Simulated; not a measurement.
Results of a calculation; reference values are marked as such.
Correlation energies from several functionals, in hartree. Species: Ba [Xe] 6s2; Cu+ [Ar] 3d10; Be2+ [He]. Code: a radial shooting solver on a logarithmic mesh with Libxc functionals. Model: non-relativistic Kohn-Sham, r2SCAN, spin-polarised, spherical densities, point nucleus; meta-GGA in the generalised Kohn-Sham scheme. Every spin shell is full or empty, so the densities are truly spherical. Functionals are evaluated on that one density, not self-consistently.

| functional | Ba | Cu+ | Be2+ |
|---|---|---|---|
| PW92 | -5.3547 | -2.5158 | -0.15029 |
| Chachiyo | -5.2865 | -2.4768 | -0.14705 |
| PBE | -3.0097 | -1.3290 | -0.045797 |
| PBEsol | -3.4022 | -1.5212 | -0.058389 |
| LYP | -2.8304 | -1.3509 | -0.049151 |
| AM05 | -4.9942 | -2.3165 | -0.13098 |
| TPSS | -3.0124 | -1.3322 | -0.046776 |
| SCAN | -3.0121 | -1.3414 | -0.041543 |
| r2SCAN | -3.0306 | -1.3478 | -0.041543 |
| B95 | -3.6869 | -1.5870 | -0.055849 |
| Tao-Mo | -2.9106 | -1.2666 | -0.031754 |

Run times: 3 timed runs behind this took 0.11 to 0.36 s of wall time each, on one thread (processor not recorded).
